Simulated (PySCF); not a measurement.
A geometry optimisation, step by step.

Species: Au(CO)(SiH3), CH₃AuOSi (singlet state).
Bonds: Au1–C2, Au1–Si4, C2–O3. Hydrogens: H5, H6, H7 on Si4.

Method: PBE0-D3(BJ)/def2-SVP geometry optimisation, gas phase, def2 core potentials past Kr (PySCF 2.14.0); density fitting, grid level 1; the optimiser is geomeTRIC in internal coordinates, started from a GFN2-xTB structure with every atom displaced at random (about 0.03 Å). The frame can shift and turn from step to step; on so coarse a grid that alone can change the energy by a few meV, and forces under 0.02 eV/Å are noise.

Step 0: E = -14692.2201 eV, largest atomic force 3.069 eV/Å
```
atom  x, y, z in Å  |  force x, y, z in eV/Å
Au1     0.108    0.592    0.889    0.195   0.667  -0.178
C2     -0.201    0.329    2.895   -0.290  -1.515  -0.057
O3     -0.470   -0.661    3.395    0.137   0.969   0.485
Si4     0.222    0.034   -1.392   -3.050  -0.255   0.223
H5      1.435    0.201   -2.022    2.486   0.423  -1.078
H6     -0.825    0.796   -2.232    0.469  -0.161   0.470
H7     -0.177   -1.393   -1.602    0.052  -0.128   0.135
```

Step 1: E = -14692.5364 eV, largest atomic force 0.950 eV/Å
```
atom  x, y, z in Å  |  force x, y, z in eV/Å
Au1     0.089    0.574    0.864    0.073   0.245   0.062
C2     -0.207    0.290    2.909   -0.133  -0.878  -0.337
O3     -0.472   -0.616    3.543    0.107   0.622   0.245
Si4     0.182    0.021   -1.441   -0.177  -0.092  -0.119
H5      1.518    0.238   -2.079    0.028   0.014   0.072
H6     -0.824    0.810   -2.223    0.026   0.063   0.022
H7     -0.194   -1.419   -1.641    0.077   0.027   0.054
```

Step 2: E = -14692.6092 eV, largest atomic force 0.572 eV/Å
```
atom  x, y, z in Å  |  force x, y, z in eV/Å
Au1     0.078    0.539    0.843   -0.019   0.056   0.203
C2     -0.202    0.253    2.891    0.001  -0.370  -0.435
O3     -0.455   -0.557    3.641    0.005   0.268   0.247
Si4     0.158    0.011   -1.468    0.259   0.053  -0.033
H5      1.527    0.250   -2.064   -0.221  -0.048   0.096
H6     -0.825    0.832   -2.236   -0.042   0.032  -0.068
H7     -0.190   -1.431   -1.675    0.016   0.009  -0.009
```

Step 3: E = -14692.6758 eV, largest atomic force 0.488 eV/Å
```
atom  x, y, z in Å  |  force x, y, z in eV/Å
Au1     0.059    0.450    0.833   -0.097  -0.160   0.208
C2     -0.203    0.188    2.864    0.067   0.077  -0.373
O3     -0.456   -0.417    3.784   -0.017  -0.009   0.223
Si4     0.144   -0.002   -1.498    0.436   0.218   0.035
H5      1.535    0.268   -2.040   -0.303  -0.074   0.042
H6     -0.818    0.854   -2.259   -0.039  -0.039  -0.081
H7     -0.169   -1.443   -1.752   -0.046  -0.013  -0.055
```

Step 4: E = -14692.7089 eV, largest atomic force 0.373 eV/Å
```
atom  x, y, z in Å  |  force x, y, z in eV/Å
Au1     0.030    0.348    0.841   -0.105  -0.194   0.052
C2     -0.205    0.144    2.857    0.071   0.149  -0.153
O3     -0.419   -0.283    3.880   -0.035  -0.049   0.147
Si4     0.137   -0.009   -1.512    0.325   0.172   0.059
H5      1.526    0.277   -2.031   -0.175  -0.042  -0.004
H6     -0.814    0.861   -2.273   -0.034  -0.027  -0.052
H7     -0.164   -1.440   -1.831   -0.046  -0.010  -0.049
```

Step 5: E = -14692.7312 eV, largest atomic force 0.181 eV/Å
```
atom  x, y, z in Å  |  force x, y, z in eV/Å
Au1    -0.006    0.214    0.855   -0.056  -0.128  -0.115
C2     -0.219    0.101    2.865    0.026   0.093   0.083
O3     -0.388   -0.131    3.957   -0.010  -0.015   0.007
Si4     0.144   -0.018   -1.520    0.059   0.045   0.048
H5      1.521    0.293   -2.028    0.010   0.008  -0.019
H6     -0.805    0.869   -2.270   -0.011  -0.005   0.014
H7     -0.154   -1.430   -1.928   -0.019   0.001  -0.017
```

Step 6: E = -14692.7392 eV, largest atomic force 0.143 eV/Å
```
atom  x, y, z in Å  |  force x, y, z in eV/Å
Au1    -0.038    0.094    0.860   -0.007  -0.038  -0.138
C2     -0.231    0.075    2.873    0.002   0.044   0.112
O3     -0.359    0.003    3.992   -0.002  -0.011  -0.013
Si4     0.150   -0.034   -1.522   -0.084  -0.040   0.001
H5      1.520    0.307   -2.015    0.084   0.025  -0.007
H6     -0.801    0.876   -2.245   -0.002   0.013   0.041
H7     -0.147   -1.422   -2.010    0.008   0.007   0.004
```

Step 7: E = -14692.7418 eV, largest atomic force 0.087 eV/Å
```
atom  x, y, z in Å  |  force x, y, z in eV/Å
Au1    -0.051    0.045    0.856    0.010   0.000  -0.066
C2     -0.236    0.069    2.876   -0.008   0.009   0.075
O3     -0.348    0.052    3.999    0.004   0.001  -0.026
Si4     0.150   -0.044   -1.524   -0.075  -0.040  -0.018
H5      1.522    0.314   -2.004    0.054   0.014   0.003
H6     -0.802    0.882   -2.223    0.002   0.010   0.029
H7     -0.144   -1.420   -2.047    0.013   0.006   0.003
```

Step 8: E = -14692.7426 eV, largest atomic force 0.170 eV/Å
```
atom  x, y, z in Å  |  force x, y, z in eV/Å
Au1    -0.062    0.004    0.851    0.013   0.015   0.002
C2     -0.238    0.064    2.878   -0.021  -0.005   0.162
O3     -0.336    0.099    4.003    0.017   0.001  -0.169
Si4     0.147   -0.056   -1.527   -0.026  -0.016  -0.018
H5      1.524    0.319   -1.989    0.004  -0.002   0.010
H6     -0.804    0.889   -2.202    0.004  -0.002   0.009
H7     -0.139   -1.421   -2.083    0.009   0.010   0.004
```

Step 9: E = -14692.7427 eV, largest atomic force under 0.02 eV/Å
```
atom  x, y, z in Å  |  force x, y, z in eV/Å
Au1    -0.063   -0.001    0.851    0.007   0.009   0.003
C2     -0.238    0.064    2.877   -0.004  -0.006   0.015
O3     -0.333    0.108    4.001    0.002   0.004  -0.016
Si4     0.146   -0.059   -1.527   -0.006  -0.005  -0.008
H5      1.524    0.318   -1.984   -0.001  -0.002   0.005
H6     -0.804    0.889   -2.198   -0.001   0.000   0.001
H7     -0.138   -1.421   -2.087    0.003   0.000   0.000
```

Question: Summarise the path.

Answer: The energy falls by 50.43 kJ/mol from step 0 to step 9; nine tenths of that is first reached at step 4. It falls at every step. The largest force goes from 3.069 to under 0.02 eV/Å. Among the bonds Si4–H5 changes most, from 1.378 to 1.500 Å; the atoms move by 0.496 Å rms after alignment.

What follows is the cost of the whole optimisation. On Arm Neoverse V1, one thread, no GPU, shared host with 32 logical CPUs at a one-minute load of 25, this took 41 s and 0.37 GiB of memory at its peak.
